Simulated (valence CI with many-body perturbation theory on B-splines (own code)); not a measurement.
## Rn⁸¹⁺: key properties

Level of theory: valence CI with perturbative core correlation (CI+MBPT): three valence electrons over a frozen Dirac-Fock core [He], radial functions for each j: 11 s, 11 p, 9 d, 7 f, 5 g, 2 h, 1 i, with the one-electron correlation potential Σ1, the two-electron term Σ2, the three-electron term Σ3, Breit, model QED; selected CI, second order for the rest (own B-spline code, finite nucleus).

No measured spectrum was set against this ion. As an estimate, large intervals hold to a few tenths of a per cent, small ones and those within an open d or f shell to about a per cent.

Levels are named by their leading jj configuration (3d3/2^4 stands for four electrons in 3d with j = 3/2), which in mixed levels can hold well under half, so a name can repeat and another be missing.

Rates and lifetimes use the calculated energies. Strong lines usually hold to 10 to 20 %, long lifetimes can be off by a factor of two.

(1) What is the ground level?

(2) What are the static dipole polarisabilities of the lowest levels?

(3) Among levels below 1484.7 Ry, which E1 lines absorb most strongly from the ground level?

(4) Name the longest-lived excited levels whose lifetime is computed, and their main decay.

(5) How well does LS coupling describe the low levels?

Answers

(1) (2s^2 2p1/2) J=1/2, composition 100 % 2s2 2p 2P°, g = 0.594.

(2) (2s^2 2p1/2) J=1/2 6.93e-05 bohr³, of which the core gives 1.04e-07.

(3) to (2s^2 3d3/2) J=3/2 at 0.07608 nm, f = 0.520; to (2s 2p1/2 2p3/2) J=3/2 at 0.3714 nm, f = 0.229; to (2s 2p1/2 3p1/2) J=3/2 at 0.07943 nm, f = 0.190.

(4) (2s 2p1/2 2p3/2) J=5/2 at 238.5 Ry lives 71.1 ps, mostly by E1 to (2s^2 2p3/2) J=3/2; (2s 2p1/2^2) J=1/2 at 26.2 Ry lives 25.5 ps, mostly by E1 to (2s^2 2p1/2) J=1/2; (2s^2 2p3/2) J=3/2 at 216.7 Ry lives 2.95 ps, mostly by E1 to (2s 2p1/2^2) J=1/2.

(5) Among the lowest 20 levels the leading LS term, summed over configurations, holds 76 % on average. For single configurations the figures are 75 % in LS and 100 % in jj coupling. Terms mix most in the J = 1/2 level at 26.2 Ry, where the leading one holds 47 %.

Run time: the calculation behind this took 1.9 min of wall time on one thread of Arm Neoverse V1. The host was shared with other jobs.
